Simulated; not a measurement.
Reactions of Cl$_{2}$F$_{2}$MoO (`[O]=[Mo]([F])([F])([Cl])[Cl]`).

Computed with an electronic-structure code on PBE0-D4/def2-TZVP structures; ΔE is electronic, products minus reactants. CCSD(T)/CBS adds triple-zeta CCSD(T) − MP2 to the extrapolated MP2 energy (def2 sets, frozen cores). This one scheme is used for every species. DFT in def2-TZVPP. def2 core potentials past Kr. For Mo outer-core shells are correlated without core-valence functions, which leaves a few kJ/mol of doubt a bond. One conformer a species, not always the lowest.

```json
{"reaction": "`[O]=[Mo]([F])([F])([Cl])[Cl]` + H–F → `[O]=[Mo]([F])([F])([F])[Cl]` + HCl", "B97M-V (kJ/mol)": "-23", "RPA@PBE/def2-TZVPP (kJ/mol)": "-15", "B2PLYP (kJ/mol)": "-14", "PBE-D4 (kJ/mol)": "-14", "CCSD(T)/CBS(def2) (kJ/mol)": "-4"}
{"reaction": "`[O]=[Mo]([F])([F])([Cl])[Cl]` + H₂O → `[O]=[Mo]([OH])([F])([F])[Cl]` + HCl", "B97M-V (kJ/mol)": "5", "RPA@PBE/def2-TZVPP (kJ/mol)": "3", "B2PLYP (kJ/mol)": "7", "PBE-D4 (kJ/mol)": "9", "CCSD(T)/CBS(def2) (kJ/mol)": "10"}
{"reaction": "`[O]=[Mo]([F])([F])([Cl])[Cl]` + H₂O → `[O]=[Mo]([OH])([F])([Cl])[Cl]` + H–F", "B97M-V (kJ/mol)": "31", "RPA@PBE/def2-TZVPP (kJ/mol)": "20", "B2PLYP (kJ/mol)": "22", "PBE-D4 (kJ/mol)": "25", "CCSD(T)/CBS(def2) (kJ/mol)": "16"}
{"reaction": "`[O]=[Mo]([F])([F])([Cl])[Cl]` + `CCC(C)O` → `[O]=[Mo]([OH])([F])([F])[Cl]` + `CCC(C)Cl`", "B97M-V (kJ/mol)": "-15", "RPA@PBE/def2-TZVPP (kJ/mol)": "-17", "B2PLYP (kJ/mol)": "-16", "PBE-D4 (kJ/mol)": "-16", "CCSD(T)/CBS(def2) (kJ/mol)": "-19"}
{"reaction": "`[O]=[Mo]([F])([F])([Cl])[Cl]` + HCl → `[O]=[Mo]([F])([Cl])([Cl])[Cl]` + H–F", "B97M-V (kJ/mol)": "20", "RPA@PBE/def2-TZVPP (kJ/mol)": "11", "B2PLYP (kJ/mol)": "9", "PBE-D4 (kJ/mol)": "10", "CCSD(T)/CBS(def2) (kJ/mol)": "0"}
```

Largest T1 diagnostic: 0.024, for `[O]=[Mo]([OH])([F])([Cl])[Cl]`.

Wall times of runs on species here (2 to 15 atoms): PBE-D4/def2-TZVPP single point (10 runs), 0.2 to 3.7 s each; B97M-V/def2-TZVPP single point (10 runs), 0.45 to 13 s each; PBE0-D4/def2-TZVP relaxation (10 runs), 0.65 s to 2.6 min each; CCSD(T)/def2-TZVPP single point (10 runs), 0.25 s to 7.7 min each. They ran on 2 to 4 threads of various Arm Neoverse and Intel Xeon processors (where recorded). Some hosts were shared, so the times are rough. The program was a development build.
